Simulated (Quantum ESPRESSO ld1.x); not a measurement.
Question: The aim is the protactinium ion Pa3+ in [Rn] 5f2. This ld1.x (Quantum ESPRESSO 7.5) run was made with `OMP_NUM_THREADS=1 ld1.x < ld1.in > ld1.out`. Can the result be used? Name any fault.

```
 &input
    zed=91.0,
    iswitch=1,
    rel=1,
    dft='PBE',
    config='[Rn] 5f2',
    rmax=5000.0,
    prefix='ld1',
    max_out_wfc=37,
    file_charge='ld1.rho',
 /
```

Output (excerpt):

```
     Program LD1 v.7.5 starts

     --------------------------- All-electron run ----------------------------

     scalar relativistic calculation

     atomic number is 91.00
     dft =PBE   lsd =0 sic =0 latt =0  beta=0.20 tr2=1.0E-14
     Exchange-correlation= PBE
                           (   1   4   3   4   0   0   0)
     mesh =2629 r(mesh) =4979.77752 a.u. xmin = -8.00 dx = 0.00800
     1 Ry =  13.60569312 eV, c = 137.03599908

     n l     nl                  e(Ry)          e(Ha)          e(eV)
     1 0     1S 1( 2.00)     -8311.0216     -4155.5108   -113077.2097
     2 0     2S 1( 2.00)     -1548.7573      -774.3787    -21071.9171
     2 1     2P 1( 6.00)     -1290.8639      -645.4320    -17563.0985
     3 0     3S 1( 2.00)      -390.7365      -195.3682     -5316.2407
     3 1     3P 1( 6.00)      -318.9816      -159.4908     -4339.9654
     4 0     4S 1( 2.00)      -100.0413       -50.0207     -1361.1313
     4 1     4P 1( 6.00)       -76.6046       -38.3023     -1042.2591
     3 2     3D 1(10.00)      -255.8976      -127.9488     -3481.6648
     5 0     5S 1( 2.00)       -23.2942       -11.6471      -316.9342
     5 1     5P 1( 6.00)       -16.1106        -8.0553      -219.1963
     4 2     4D 1(10.00)       -52.7251       -26.3625      -717.3610
     6 0     6S 1( 2.00)        -4.9900        -2.4950       -67.8927
     5 2     5D 1(10.00)        -8.4808        -4.2404      -115.3869
     4 3     4F 1(14.00)       -27.2830       -13.6415      -371.2043
     6 1     6P 1( 6.00)        -3.2529        -1.6264       -44.2578
     5 3     5F 1( 2.00)        -1.7836        -0.8918       -24.2676

     final scf error:  8.8E-15 reached in  31 iterations

     Etot =  -54409.164381 Ry,  -27204.582191 Ha, -740274.393649 eV

     Ekin =   63784.210313 Ry,   31892.105156 Ha,  867828.391610 eV
     Encl = -137415.021815 Ry,  -68707.510908 Ha,-1869626.617305 eV
     Eh   =   20145.834258 Ry,   10072.917129 Ha,  274098.038627 eV
     Exc  =    -924.187137 Ry,    -462.093569 Ha,  -12574.206580 eV
```

Answer: Yes, it can be used (harmless). The line at issue: rmax=5000.0. The energy moves by less than 1e-5 hartree against the default mesh (-27204.582 hartree).

Run times: of two timed runs behind this, the shorter took 0.84 s of wall time and the longer 0.86 s, on one thread of Intel Xeon at 2.6 GHz. The hosts were shared with other jobs, which can slow a run.
